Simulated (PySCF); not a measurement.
PySCF input (CCSD(T)/cc-pVDZ):

```python
from pyscf import gto, scf, mp, cc as ccmod

mol = gto.M(
    atom='''
    Cl   -0.00000000   -0.00000000   -1.57411817
    H     0.00000000    0.00000000    0.00000000
    Cl    0.00000000    0.00000000    1.57411817
    ''',
    basis='cc-pvdz',
    charge=-1,
    spin=0,
    verbose=4,
)

mf = scf.RHF(mol)
mf.conv_tol = 1e-10
mf.max_cycle = 100
mf.kernel()
mp2 = mp.MP2(mf, frozen=10).run()
cc = ccmod.CCSD(mf, frozen=10)
cc.max_cycle = 100
cc.kernel()
et = cc.ccsd_t()
print(f'E(CCSD(T)) = {cc.e_tot + et:.9f}')
```

Output:

```
PySCF version 2.14.0

[INPUT] verbose = 4
[INPUT] num. atoms = 3
[INPUT] num. electrons = 36
[INPUT] charge = -1
[INPUT] spin (= nelec alpha-beta = 2S) = 0
[INPUT] symmetry False subgroup None
[INPUT] Mole.unit = angstrom
[INPUT] Symbol           X                Y                Z      unit          X                Y                Z       unit  Magmom
[INPUT]  1 Cl     0.000000000000   0.000000000000  -1.574118170000 AA    0.000000000000   0.000000000000  -2.974652229002 Bohr   0.0
[INPUT]  2 H      0.000000000000   0.000000000000   0.000000000000 AA    0.000000000000   0.000000000000   0.000000000000 Bohr   0.0
[INPUT]  3 Cl     0.000000000000   0.000000000000   1.574118170000 AA    0.000000000000   0.000000000000   2.974652229002 Bohr   0.0

nuclear repulsion = 60.0070146888782
number of shells = 13
number of NR pGTOs = 89
number of NR cGTOs = 41
basis = cc-pvdz
ecp = {}

******** <class 'pyscf.scf.hf.RHF'> ********
method = RHF
initial guess = minao
damping factor = 0
level_shift factor = 0
DIIS = <class 'pyscf.scf.diis.CDIIS'>
diis_start_cycle = 1
diis_space = 8
diis_damp = 0
SCF conv_tol = 1e-10
SCF conv_tol_grad = None
SCF max_cycles = 100
direct_scf = True
direct_scf_tol = 1e-13
Set gradient conv threshold to 1e-05
Initial guess from minao.
init E= -919.265408844774
  HOMO = -0.413473575487375  LUMO = 0.144201234044961  gap/eV = 15.17510
cycle= 1 E= -919.639329695242  delta_E= -0.374  |g|= 0.311  |ddm|= 1.02
  HOMO = -0.161147075051068  LUMO = 0.454304754569454  gap/eV = 16.74730
cycle= 2 E= -919.664585435697  delta_E= -0.0253  |g|= 0.0934  |ddm|= 0.442
  HOMO = -0.191454622952703  LUMO = 0.443767290490388  gap/eV = 17.28527
cycle= 3 E= -919.666745782731  delta_E= -0.00216  |g|= 0.0084  |ddm|= 0.0946
  HOMO = -0.193323827068407  LUMO = 0.443520265954139  gap/eV = 17.32941
cycle= 4 E= -919.666779312608  delta_E= -3.35e-05  |g|= 0.00216  |ddm|= 0.0119
  HOMO = -0.192910938183243  LUMO = 0.444249540650059  gap/eV = 17.33802
cycle= 5 E= -919.666781343906  delta_E= -2.03e-06  |g|= 0.000488  |ddm|= 0.00285
  HOMO = -0.193042914250711  LUMO = 0.444154897311275  gap/eV = 17.33904
cycle= 6 E= -919.666781444478  delta_E= -1.01e-07  |g|= 5.26e-05  |ddm|= 0.00061
  HOMO = -0.193049159648607  LUMO = 0.444153650233865  gap/eV = 17.33917
cycle= 7 E= -919.666781445834  delta_E= -1.36e-09  |g|= 3.32e-06  |ddm|= 0.000151
  HOMO = -0.193048308771501  LUMO = 0.444154233390377  gap/eV = 17.33916
cycle= 8 E= -919.66678144584  delta_E= -5.91e-12  |g|= 4.6e-07  |ddm|= 9.02e-06
  HOMO = -0.193048296774442  LUMO = 0.444154245476263  gap/eV = 17.33916
Extra cycle  E= -919.666781445842  delta_E= -2.27e-12  |g|= 1.29e-07  |ddm|= 9.34e-07
converged SCF energy = -919.666781445842

******** <class 'pyscf.mp.mp2.RMP2'> ********
nocc = 8, nmo = 31
frozen orbitals 10
E(RMP2) = -919.960693080899  E_corr = -0.293911635057152
E(SCS-RMP2) = -919.950632598955  E_corr = -0.283851153113099
E_corr(same-spin) = -0.0794340103332494
E_corr(oppo-spin) = -0.214477624723902

******** <class 'pyscf.cc.ccsd.CCSD'> ********
CC2 = 0
CCSD nocc = 8, nmo = 31
frozen orbitals 10
max_cycle = 100
direct = 0
conv_tol = 1e-07
conv_tol_normt = 1e-05
diis_space = 6
diis_start_cycle = 0
diis_start_energy_diff = 1e+09
Init t2, MP2 energy = -919.960693081027  E_corr(MP2) -0.29391163518484
Init E_corr(CCSD) = -0.293911635184845
cycle = 1  E_corr(CCSD) = -0.313083010416278  dE = -0.0191713752  norm(t1,t2) = 0.0306227
cycle = 2  E_corr(CCSD) = -0.316853650910948  dE = -0.00377064049  norm(t1,t2) = 0.00898085
cycle = 3  E_corr(CCSD) = -0.318035082393658  dE = -0.00118143148  norm(t1,t2) = 0.00327434
cycle = 4  E_corr(CCSD) = -0.318217545913121  dE = -0.000182463519  norm(t1,t2) = 0.000739566
cycle = 5  E_corr(CCSD) = -0.318183083949701  dE = 3.44619634e-05  norm(t1,t2) = 0.000197675
cycle = 6  E_corr(CCSD) = -0.318183462044119  dE = -3.78094418e-07  norm(t1,t2) = 3.22592e-05
cycle = 7  E_corr(CCSD) = -0.31818366182174  dE = -1.9977762e-07  norm(t1,t2) = 7.58145e-06
cycle = 8  E_corr(CCSD) = -0.318183693873991  dE = -3.20522511e-08  norm(t1,t2) = 1.79098e-06
CCSD converged
E(CCSD) = -919.9849651397159  E_corr = -0.3181836938739907
CCSD(T) correction = -0.00499968708224125
E(CCSD(T)) = -919.989964827
```

It need not be the lowest isomer of its formula.
